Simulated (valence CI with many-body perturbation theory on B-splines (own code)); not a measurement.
No LIV: M1 decay

Computed by relativistic CI+MBPT: three valence electrons over a frozen Dirac-Fock core [Kr] 4d10, a basis of 7 s, 7 p, 7 d, 7 f, 4 g, 2 h functions for each j, with the one-electron correlation potential Σ1, the two-electron term Σ2, the three-electron term Σ3, Breit, model QED; selected CI, second order for the rest, scaled by the run's own slope (own B-spline code, finite nucleus).

The last digits are not significant, and no measured levels were compared; by estimate large intervals hold to a few tenths of a per cent, small ones and those within an open d or f shell to about a per cent. The list stops below the first excitations out of the core.

Lines 51 to 100 of 120 in falling wavelength, among levels below 2316200 cm⁻¹, chosen from the decays that carry over 1 % of a level's rate. Wavelengths and rates use the calculated energies. S is in atomic units (e²a₀⁴ for E2 and M2, e²a₀⁶ for E3), for M1 in squared Bohr magnetons. Weak lines are less certain than strong ones. Lines between different terms over intervals too small for the method are left out, as are lines whose strength nearly cancels. The highest levels of a list are the least certain.

Levels are named by their leading jj configuration (3d3/2^4 stands for four electrons in 3d with j = 3/2), which in mixed levels can hold well under half, so a name can repeat and another be missing. Letters in brackets count levels of one name in rising energy.

| λ vac (Å) | Upper | Lower | Type | A (s⁻¹) | S (a.u.) |
| --- | --- | --- | --- | --- | --- |
| 495.3 | (4f5/2^2 4f7/2) J=3/2 [b] | (4f5/2^3) J=5/2 | M1 | 4.75e+04 | 8.56e-01 |
| 493.4 | (4f5/2 4f7/2^2) J=11/2 [b] | (4f5/2^2 4f7/2) J=11/2 [b] | M1 | 9.22e+04 | 4.93e+00 |
| 490.4 | (4f5/2 4f7/2^2) J=1/2 | (4f5/2^2 4f7/2) J=3/2 [b] | M1 | 1.38e+05 | 1.21e+00 |
| 487.9 | (4f5/2 4f7/2^2) J=1/2 | (4f5/2^2 4f7/2) J=1/2 | M1 | 1.77e+04 | 1.52e-01 |
| 482.4 | (4f5/2 4f7/2^2) J=5/2 [a] | (4f5/2^2 4f7/2) J=7/2 [b] | M1 | 2.47e+04 | 6.17e-01 |
| 479.9 | (4f5/2 4f7/2^2) J=13/2 [b] | (4f5/2^2 4f7/2) J=11/2 [b] | M1 | 4.04e+04 | 2.32e+00 |
| 477.6 | (4f5/2 4f7/2^2) J=7/2 [a] | (4f5/2^2 4f7/2) J=7/2 [a] | M1 | 5.86e+04 | 1.89e+00 |
| 477.3 | (4f5/2 4f7/2^2) J=9/2 [b] | (4f5/2^2 4f7/2) J=7/2 [b] | M1 | 1.79e+05 | 7.20e+00 |
| 476.9 | (4f5/2 4f7/2^2) J=15/2 | (4f5/2^2 4f7/2) J=13/2 | M1 | 8.75e+04 | 5.63e+00 |
| 472.1 | (4f5/2 4f7/2^2) J=11/2 [a] | (4f5/2^2 4f7/2) J=13/2 | M1 | 1.26e+04 | 5.90e-01 |
| 469.8 | (4f5/2 4f7/2^2) J=7/2 [a] | (4f5/2^2 4f7/2) J=5/2 [a] | M1 | 1.57e+05 | 4.84e+00 |
| 469.4 | (4f5/2 4f7/2^2) J=5/2 [c] | (4f5/2 4f7/2^2) J=3/2 [a] | M1 | 3.21e+03 | 7.37e-02 |
| 456.4 | (4f5/2 4f7/2^2) J=3/2 [a] | (4f5/2^2 4f7/2) J=3/2 [a] | M1 | 2.21e+05 | 3.12e+00 |
| 451.0 | (4f5/2 4f7/2^2) J=3/2 [a] | (4f5/2^2 4f7/2) J=5/2 [a] | M1 | 3.30e+04 | 4.48e-01 |
| 446.2 | (4f5/2 4f7/2^2) J=3/2 [b] | (4f5/2^2 4f7/2) J=3/2 [b] | M1 | 7.23e+04 | 9.53e-01 |
| 444.2 | (4f5/2 4f7/2^2) J=3/2 [b] | (4f5/2^2 4f7/2) J=5/2 [b] | M1 | 4.16e+04 | 5.41e-01 |
| 444.1 | (4f5/2 4f7/2^2) J=3/2 [b] | (4f5/2^2 4f7/2) J=1/2 | M1 | 1.47e+05 | 1.90e+00 |
| 442.9 | (4f5/2 4f7/2^2) J=13/2 [a] | (4f5/2^2 4f7/2) J=11/2 [a] | M1 | 3.25e+05 | 1.46e+01 |
| 442.6 | (4f5/2 4f7/2^2) J=9/2 [a] | (4f5/2^2 4f7/2) J=9/2 [a] | M1 | 1.97e+05 | 6.33e+00 |
| 428.8 | (4f5/2^2 4f7/2) J=9/2 [a] | (4f5/2^3) J=9/2 | M1 | 1.36e+05 | 3.96e+00 |
| 422.9 | (4f5/2 4f7/2^2) J=13/2 [b] | (4f5/2^2 4f7/2) J=15/2 | M1 | 1.43e+04 | 5.62e-01 |
| 422.2 | (4f5/2 4f7/2^2) J=5/2 [b] | (4f5/2^2 4f7/2) J=3/2 [b] | M1 | 7.11e+04 | 1.19e+00 |
| 422.1 | (4f5/2 4f7/2^2) J=11/2 [a] | (4f5/2^2 4f7/2) J=9/2 [a] | M1 | 1.09e+05 | 3.66e+00 |
| 420.6 | (4f7/2^3) J=9/2 | (4f5/2 4f7/2^2) J=9/2 [a] | M1 | 1.51e+05 | 4.16e+00 |
| 420.5 | (4f5/2 4f7/2^2) J=5/2 [b] | (4f5/2^2 4f7/2) J=5/2 [b] | M1 | 1.52e+05 | 2.52e+00 |
| 417.8 | (4f5/2 4f7/2^2) J=5/2 [a] | (4f5/2^2 4f7/2) J=7/2 [a] | M1 | 5.18e+04 | 8.40e-01 |
| 417.2 | (4f5/2 4f7/2^2) J=7/2 [a] | (4f5/2^2 4f7/2) J=9/2 [a] | M1 | 4.33e+03 | 9.32e-02 |
| 416.3 | (4f5/2 4f7/2^2) J=5/2 [a] | (4f5/2^2 4f7/2) J=3/2 [a] | M1 | 5.79e+04 | 9.30e-01 |
| 414.0 | (4f5/2 4f7/2^2) J=9/2 [b] | (4f5/2^2 4f7/2) J=7/2 [a] | M1 | 1.83e+04 | 4.81e-01 |
| 413.1 | (4f7/2^3) J=15/2 | (4f5/2 4f7/2^2) J=13/2 [a] | M1 | 2.59e+05 | 1.08e+01 |
| 411.8 | (4f5/2 4f7/2^2) J=5/2 [a] | (4f5/2^2 4f7/2) J=5/2 [a] | M1 | 2.12e+04 | 3.29e-01 |
| 408.8 | (4f5/2 4f7/2^2) J=17/2 | (4f5/2^2 4f7/2) J=15/2 | M1 | 8.86e+04 | 4.04e+00 |
| 406.3 | (4f5/2^2 4f7/2) J=1/2 | (4f5/2^3) J=3/2 | M1 | 1.04e+05 | 5.16e-01 |
| 406.2 | (4f5/2^2 4f7/2) J=5/2 [b] | (4f5/2^3) J=3/2 | M1 | 5.87e+04 | 8.75e-01 |
| 404.6 | (4f5/2^2 4f7/2) J=3/2 [b] | (4f5/2^3) J=3/2 | M1 | 1.91e+03 | 1.87e-02 |
| 404.1 | (4f5/2 4f7/2^2) J=5/2 [c] | (4f5/2^2 4f7/2) J=7/2 [c] | M1 | 1.22e+05 | 1.80e+00 |
| 397.4 | (4f5/2 4f7/2^2) J=9/2 [c] | (4f5/2^2 4f7/2) J=9/2 [b] | M1 | 3.83e+04 | 8.92e-01 |
| 387.4 | (4f5/2 4f7/2^2) J=1/2 | (4f5/2^2 4f7/2) J=3/2 [a] | M1 | 1.28e+04 | 5.51e-02 |
| 387.4 | (4f5/2 4f7/2^2) J=5/2 [b] | (4f5/2^2 4f7/2) J=7/2 [b] | M1 | 6.66e+04 | 8.61e-01 |
| 385.8 | (4f5/2 4f7/2^2) J=7/2 [b] | (4f5/2^2 4f7/2) J=5/2 [b] | M1 | 1.35e+05 | 2.30e+00 |
| 381.7 | (4f5/2 4f7/2^2) J=9/2 [a] | (4f5/2^2 4f7/2) J=11/2 [a] | M1 | 3.25e+04 | 6.70e-01 |
| 380.0 | (4f5/2 4f7/2^2) J=11/2 [b] | (4f5/2^2 4f7/2) J=13/2 | M1 | 1.42e+04 | 3.47e-01 |
| 379.5 | (4f5/2^2 4f7/2) J=7/2 [a] | (4f5/2^3) J=9/2 | M1 | 3.27e+04 | 5.30e-01 |
| 371.9 | (4f5/2 4f7/2^2) J=13/2 [b] | (4f5/2^2 4f7/2) J=13/2 | M1 | 4.09e+04 | 1.09e+00 |
| 366.4 | (4f5/2 4f7/2^2) J=11/2 [a] | (4f5/2^2 4f7/2) J=11/2 [a] | M1 | 3.91e+04 | 8.56e-01 |
| 363.4 | (4f5/2 4f7/2^2) J=7/2 [c] | (4f5/2^2 4f7/2) J=9/2 [b] | M1 | 8.67e+04 | 1.23e+00 |
| 360.8 | (4f5/2 4f7/2^2) J=9/2 [c] | (4f5/2^2 4f7/2) J=11/2 [b] | M1 | 5.34e+04 | 9.30e-01 |
| 357.7 | (4f5/2 4f7/2^2) J=7/2 [b] | (4f5/2^2 4f7/2) J=7/2 [b] | M1 | 1.44e+04 | 1.95e-01 |
| 355.9 | (4f5/2 4f7/2^2) J=3/2 [b] | (4f5/2^2 4f7/2) J=5/2 [a] | M1 | 5.18e+04 | 3.46e-01 |
| 346.9 | (4f5/2 4f7/2^2) J=11/2 [b] | (4f5/2^2 4f7/2) J=9/2 [a] | M1 | 6.86e+03 | 1.27e-01 |

Timing: the run behind this needed 41 s of wall time on one thread of Intel Xeon at 2.3 GHz. The host was shared with other jobs, which can slow a run.
